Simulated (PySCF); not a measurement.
**Ge4H9F**

The system: Ge4H9F, a small molecule; neutral, singlet. The structure, one conformer, was relaxed in the gas phase by PBE0-D3(BJ)/def2-SVP. No frequency run checks that it is a minimum.

SMILES: [F][Ge]([GeH3])([GeH3])[GeH3]

```
atom   x (Å)   y (Å)   z (Å)
 Ge1   0.196   0.054  -0.478
 Ge2   0.009   2.291   0.455
 Ge3   1.830  -1.334   0.669
 Ge4  -1.970  -1.009  -0.780
  F5   0.835   0.272  -2.110
  H6  -0.557   2.184   1.884
  H7  -0.949   3.136  -0.402
  H8   1.386   2.975   0.510
  H9   1.371  -1.542   2.125
 H10   3.201  -0.638   0.669
 H11   1.948  -2.704  -0.021
 H12  -2.620  -1.230   0.600
 H13  -1.808  -2.369  -1.482
 H14  -2.880  -0.101  -1.626
```

Shieldings: GIAO PBE0/pcSseg-1. Shifts are against computed references at the same level: H TMS (σ 31.27 ppm). Core levels by delta-SCF with SCAN, pcX-2 on the ionised atom and pcseg-1 elsewhere, spin-free X2C; from the vacuum level, for chosen atoms.

Task: Give the NMR and core-level values of the distinct atoms.

Result: 
```csv
atoms,bonded to,σ (ppm),δ (ppm),core level (eV)
Ge1,1 F + 3 Ge,1194.0,-,-
Ge2,1 Ge + 3 H,1640.9,-,-
Ge3,1 Ge + 3 H,1640.7,-,-
Ge4,1 Ge + 3 H,1640.6,-,-
F5,1 Ge,449.2,-,1s 690.49
H6 H7 H8,1 Ge,27.37,3.89,-
H9 H10 H11,1 Ge,27.36,3.90,-
H12 H13 H14,1 Ge,27.37,3.90,-
```

Values are those of this one static structure, with the three H of a rotating XH3 group averaged; atoms that internal rotation interchanges would show their mean in an NMR spectrum.

Task: By CAM-B3LYP/def2-SVPD (TDDFT singlets, Tamm-Dancoff triplets, ionisation by delta-SCF), where does absorption start, and what does vertical ionisation take?

Result: The lowest singlet lies at 5.70 eV (f 0.016), the strongest of the first 6 at 6.65 eV (f 0.351), the lowest triplet at 5.17 eV; vertical ionisation takes 9.58 eV.

Shieldings and excitations lack spin-orbit coupling, which matters at and next to atoms heavier than Zn.

The 3 runs behind this took 5.9 min in all, one thread each of Arm Neoverse V1 on a shared host, launched as `OMP_NUM_THREADS=1 python cluster_run.py task.json out`.
